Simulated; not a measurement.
Q: All-electron atom: neutral radon in [Rn] (the NIST ground configuration). Calculated with a radial shooting solver on a logarithmic mesh with Libxc functionals: scalar-relativistic Kohn-Sham, PBE, spin-polarised, spherical densities, point nucleus. Some entries of the table are withheld. Estimate them.

orbital,occ.,eigenvalue (Ry),<r> (bohr),r(max) (bohr)
1s,2,-7250.849,0.01503,0.009115
2s,2,-1320.329,0.06322,0.05338
2p,6,(1),0.05800,0.04490
3s,2,-323.8099,(2),0.1507
3p,6,-266.9204,0.1660,0.1519
3d,10,-212.5575,0.1506,0.1239
4s,2,-77.19784,0.3565,0.3373
4p,6,-58.58043,0.3817,(3)
4d,10,-38.16964,0.3987,0.3622
4f,14,-15.92446,0.4072,0.3208
5s,2,-14.82070,0.7687,0.7195
5p,6,-9.39172,0.8707,0.8008
5d,10,-3.40049,1.077,0.9349
6s,2,-1.60807,1.863,1.646
6p,6,-0.56707,2.479,2.064

A: 
(1) 2p eigenvalue (Ry): -1119.042
(2) 3s <r> (bohr): 0.1631
(3) 4p r(max) (bohr): 0.3577

Timing: the calculation behind this took 0.31 s on one thread (processor not recorded).
